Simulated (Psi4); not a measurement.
Br2Hg, singlet, at a GFN2-xTB geometry (such geometries of metal compounds can be far from the true shape) (core potentials on Hg).

Input for Psi4:
```
memory 2 GB

molecule mol {
0 1
  Hg    0.000000    0.000000    0.000000
  Br    0.000000    0.000000    2.423225
  Br   -0.000000   -0.000000   -2.423225
}

set basis def2-svp
set reference rks
set scf_type pk
set puream true
set d_convergence 1e-8
set dft_radial_points 99
set dft_spherical_points 590

energy('r2scan')
print_variables()
```

Task: Give the total energy at the level R2SCAN/def2-SVP in Psi4.

Result: -5301.301417 Ha
